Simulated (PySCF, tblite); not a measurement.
Isomers of C6H13PS. Computed with GFN2-xTB (tblite): harmonic, unscaled wavenumbers at the GFN2-xTB geometry, gas phase. This tight-binding method is rough: wavenumbers can miss measured ones by several per cent, in bad cases by 10 to 20. Modes of hydrogen on phosphorus can be 10 to 20 % off. One conformer each.

Electronic energies: PBE0/pcSseg-1 single points on the GFN2-xTB geometries (PySCF, gas phase).

```csv
SMILES,"electronic energy, lowest = 0 (kcal/mol)"
C=C[P@H](=S)C(C)(C)C,25.6
C[C@@H]1CCC[P@H](=S)C1,0.0
C[C@@H]1CCCC[P@H]1=S,0.5
C=C[P@@](C)(=S)C(C)C,16.7
```

How do GFN2-xTB zero-point energies change the relative energies?

```json
{"SMILES": "C[C@@H]1CCC[P@H](=S)C1", "ZPE (kcal/mol)": "111.5", "of it from modes above 1550 cm⁻¹": "54.1", "electronic (kcal/mol)": "0.0", "with ZPE, lowest = 0 (kcal/mol)": "0.0", "lowest mode (cm⁻¹)": "94", "rings": "1"}
{"SMILES": "C[C@@H]1CCCC[P@H]1=S", "ZPE (kcal/mol)": "111.6", "of it from modes above 1550 cm⁻¹": "54.0", "electronic (kcal/mol)": "0.5", "with ZPE, lowest = 0 (kcal/mol)": "0.5", "lowest mode (cm⁻¹)": "79", "rings": "1"}
{"SMILES": "C=C[P@@](C)(=S)C(C)C", "ZPE (kcal/mol)": "108.5", "of it from modes above 1550 cm⁻¹": "58.4", "electronic (kcal/mol)": "16.7", "with ZPE, lowest = 0 (kcal/mol)": "13.7", "lowest mode (cm⁻¹)": "53", "rings": "0"}
{"SMILES": "C=C[P@H](=S)C(C)(C)C", "ZPE (kcal/mol)": "108.4", "of it from modes above 1550 cm⁻¹": "57.4", "electronic (kcal/mol)": "25.6", "with ZPE, lowest = 0 (kcal/mol)": "22.4", "lowest mode (cm⁻¹)": "46", "rings": "0"}
```

The zero-point energies span 3.2 kcal/mol, from `C=C[P@H](=S)C(C)(C)C` to `C[C@@H]1CCCC[P@H]1=S`. The order is unchanged.

And how do the electronic energies of GFN2-xTB itself compare?

`C[C@@H]1CCC[P@H](=S)C1` 0.0; `C[C@@H]1CCCC[P@H]1=S` 0.1; `C=C[P@@](C)(=S)C(C)C` 31.8; `C=C[P@H](=S)C(C)(C)C` 30.2 kcal/mol, lowest = 0. Against the energies above, taken from the same isomer `C[C@@H]1CCC[P@H](=S)C1`, the largest difference is 15.1 kcal/mol.

What do entropy and thermal enthalpy add at 298.15 K and 1 bar (rigid rotor, harmonic oscillator, one conformer each)?

```csv
SMILES,point group,symmetry number,S (cal/(mol K)),H − H(0) (kcal/mol),ZPE + H − H(0) − TS (kcal/mol)
C[C@@H]1CCC[P@H](=S)C1,C1,1,93.7,6.40,90.0
C[C@@H]1CCCC[P@H]1=S,C1,1,94.0,6.44,90.0
C=C[P@@](C)(=S)C(C)C,C1,1,106.1,8.06,85.0
C=C[P@H](=S)C(C)(C)C,C1,1,104.0,7.78,85.1
```

Wall time of the runs with 21 atoms in the input, where recorded: PBE0/pcSseg-1 NMR shielding in PySCF (4 runs), 37 s to 2.5 min each. They ran on one thread of various Arm Neoverse processors (where recorded). The times give a sense of scale. Some hosts were shared, so the times are rough.
